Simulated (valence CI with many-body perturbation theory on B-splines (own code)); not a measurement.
## Sensitivity of CI+MBPT for No38+

Calculated by relativistic CI+MBPT: four valence electrons over a frozen Dirac-Fock core [Kr] 4d10 4f14, radial functions for each j: 6 s, 6 p, 5 d, 3 f, 1 g, with the one-electron correlation potential Σ1 (screened to all orders), the two-electron term Σ2, the three-electron term Σ3, Breit, model QED; selected single and double excitations, second order for the rest, scaled by the run's own slope (own B-spline code, finite nucleus).

No measured spectrum was set against this ion. As an estimate, large intervals hold to a few tenths of a per cent, small ones and those within an open d or f shell to about a per cent. The list stops below the first excitations out of the core.

The reference run has the lowest level (5s^2 5p1/2^2) J=0 and an ionisation energy of 1521.29 eV. Its largest variational space holds 6357 state functions.

Levels are named by their leading jj configuration (3d3/2^4 stands for four electrons in 3d with j = 3/2), which in mixed levels can hold well under half, so a name can repeat and another be missing.

Changed runs:
A. factor on the speed of light 1 → 100; QED terms on → off
B. scale of Σ1 1 → 0; scale of Σ2 1 → 0; three-electron term on → off
C. Breit term on → off; QED terms on → off
D. correlating orbitals by l 3 3 3 2 1 → 2 2 1 1 0; natural orbitals for correlation on → off (bad on purpose)

Excitation energies of the reference run in cm⁻¹, and shifts in cm⁻¹:

| Level | Reference | A | B | C | D |
| --- | --- | --- | --- | --- | --- |
| (5s^2 5p1/2 5p3/2) J=1 | 1118030 | -1118007 | -11725 | +12103 | -385 |
| (5s^2 5p1/2 5p3/2) J=2 | 1143030 |  | -10910 | +12204 | -92 |
| (5s 5p1/2^2 5p3/2) J=2 | 1832160 |  | -13582 | +14146 | -331 |
| (5s 5p1/2^2 5p3/2) J=1 | 1915270 | -1355681 | -5631 | +14079 | +62 |
| Ionisation energy (eV) | 1521.29 | -165.79 | -4.22 | +2.91 | -0.14 |

A blank means that the level has no clear partner in that run.

Cost: 5 timed runs behind this took 50 to 67 s of wall time each (median 62 s), on one thread of Intel Xeon Platinum 8488C (Sapphire Rapids). The hosts were shared with other jobs, which can slow a run.
